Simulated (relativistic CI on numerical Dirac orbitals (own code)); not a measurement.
Method of calculation: Dirac-Coulomb-Breit CI, KLI orbitals optimised for each configuration, a model potential for QED, unscaled Slater integrals (own radial code, finite nucleus).

The strongest absorption lines from the ground level of an ion, among the configurations computed and to levels below about 235 eV (vacuum wavelength in Å, gf): 74.150 (1.6), 92.807 (8.1), 95.766 (2.6), 101.63 (8.1), 114.44 (6.3), 115.49 (1.2), 122.97 (1.4), 129.00 (2.4).

(1) Which ion is it?
A. Rn XVI
B. Rn XVIII
C. Pb XIV
D. Rn XX

Answers

(1) B. Rn XVIII has 69 electrons and the ground level 5s²5p⁶5d ²D3/2; the strongest line goes to 5s²5p⁵5d² ²D°3/2. The pattern of lines fixes the number of electrons, and along that sequence the line energies rise steadily with the charge (about as its square where n changes within one kind of shell, about linearly where n is kept but much faster in heavy ions where fine structure, which grows about as Z⁴, sets the gap, and irregularly where shells cross), which fixes Z. Configurations outside the model, such as inner-shell arrays, can give stronger lines. At this charge energies of transitions that change n are usually good to better than 1 %, and those within a shell (Δn = 0) to a few per cent.

LS names give the leading component of a level, which can be under half, so a name can repeat, a term be missing and a line seem to break the LS rules.

Time and hardware: the calculation behind this took 0.98 s of wall time on one thread of Intel Xeon 6975P-C (Granite Rapids). The host was shared with other jobs, which can slow a run.
